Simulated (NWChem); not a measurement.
Molecule: BNH$_{4}$F$_{2}$; SMILES of its parts FBF.N

```xyz
8

B      0.4251    -0.2334     0.0000
H      1.6501    -0.1681     0.0000
F     -0.1384    -0.7371     1.1501
F     -0.1384    -0.7371    -1.1501
N     -0.0928     1.3603     0.0000
H      0.2397     1.8520    -0.8297
H      0.2397     1.8520     0.8297
H     -1.1152     1.3771     0.0000
```
Atoms are numbered in this order, from 1.

All runs use the structure optimised with PBE0/def2-SVP.

Symmetry labels are those of Cs in the frame above (b1 and b2, or b-type labels, depend on it).

### Question
List the 4 lowest vertical singlet excitations and the 4 lowest triplet ones from Hartree-Fock/6-31G* (spherical d), TDHF (NWChem).

### Answer
| state | energy (eV) | oscillator strength | symmetry | leading excitation (squared amplitude) |
|---|---|---|---|---|
| S1 | 10.94 | 0.100 | a' | HOMO → LUMO (0.84) |
| S2 | 12.57 | 0.037 | a" | HOMO → LUMO+1 (0.76) |
| S3 | 12.66 | 0.099 | a' | HOMO → LUMO+2 (0.69) |
| S4 | 13.14 | 0.001 | a' | HOMO−1 → LUMO (0.67) |
| T1 | 10.19 | spin-forbidden | a' | HOMO → LUMO (0.67) |
| T2 | 11.16 | spin-forbidden | a' | HOMO → LUMO+5 (0.72) |
| T3 | 11.78 | spin-forbidden | a' | HOMO → LUMO+2 (0.28) |
| T4 | 11.83 | spin-forbidden | a" | HOMO → LUMO+1 (0.54) |
